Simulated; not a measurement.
Cost and result up the ladder for InH2(NCO) (CH₂InNO) (6 atoms). The state is a singlet with charge 0. Geometry: PBE0-D4/def2-SVP.

Cartesian coordinates in Å:
```
In -1.206 -0.288 -0.655
H -1.328 0.525 -2.155
H -2.201 -1.355 0.237
N 0.559 0.109 0.302
C 1.585 0.376 0.861
O 2.591 0.634 1.410
```

The program on 4 threads of Arm Neoverse V1 on a shared host. Times are rough, and most runs start from the orbitals of an earlier one. CAM-B3LYP-D4/def2-TZVP serves as the yardstick here, not as an exact answer. Differences are given only for rows in sets of like size (and for xTB, whose basis is part of the method), since another set adds its own error. Binding counts from free atoms at the same level (In doublet, H doublet, N quartet, C triplet, O triplet; other spins of the atoms weren't run), without zero-point energy or a counterpoise term.

In the def2 sets In takes a core potential, while STO-3G treats all electrons; there is no spin–orbit coupling. Correlated methods freeze 7 core orbitals; core or outer-core shells of In are correlated, in sets that lack core-valence functions.

Correlated methods converge slowly with the basis.

```tsv
level	functions	wall time	binding energy per atom (eV)	difference from CAM-B3LYP-D4/def2-TZVP (eV)
HF/STO-3G	44	0.25 s	2.68	–
PBE-D4/def2-SVP	78	0.55 s	3.93	–
PBE-D4/def2-TZVP	155	1 s	3.90	0.15
MP2/def2-TZVP	155	1.2 s	3.69	-0.06
BLYP-D4/def2-TZVP	155	1.2 s	3.79	0.04
PBE0-D4/def2-TZVP	155	1.4 s	3.74	-0.02
BHLYP-D4/def2-TZVP	155	1.5 s	3.51	-0.24
CAM-B3LYP-D4/def2-TZVP	155	1.6 s	3.75	0.00
PBE0-D4/def2-TZVPD	188	1.8 s	3.74	-0.02
r2SCAN-D4/def2-TZVP	155	2 s	3.75	0.00
r2SCANh-D4/def2-TZVP	155	2.2 s	3.69	-0.06
r2SCAN-D4/def2-TZVPD	188	2.6 s	3.75	0.00
B97M-V/def2-TZVP (with forces)	155	4.2 s	3.77	0.02
CCSD(T)/def2-TZVPP	171	35 s	3.60	-0.15
```
